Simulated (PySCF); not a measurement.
Excitations are Tamm–Dancoff values on a coarser integration grid. The basis has no diffuse functions, so Rydberg states are missing or too high.

Species: C₂H₅N, SMILES `C[C]N` (charge 0, multiplicity 1).

Q: Estimate the HOMO, S1 excitation (TDA), LUMO, brightest of the four lowest singlets (TDA), S1–T1 gap (TDA), HOMO–LUMO gap, dipole moment and S1 oscillator strength that B3LYP-D3(BJ)/def2-TZVP // PBE0-D4/def2-SVP (PySCF 2.14.0) returns for this input.

A: 
```yaml
HOMO: -5.54 eV
S1 excitation (TDA): 4.00 eV
LUMO: -0.24 eV
brightest of the four lowest singlets (TDA): 6.56 eV
S1–T1 gap (TDA): 1.50 eV
HOMO–LUMO gap: 5.30 eV
dipole_moment: 2.71 D
S1 oscillator strength: 0.018
```
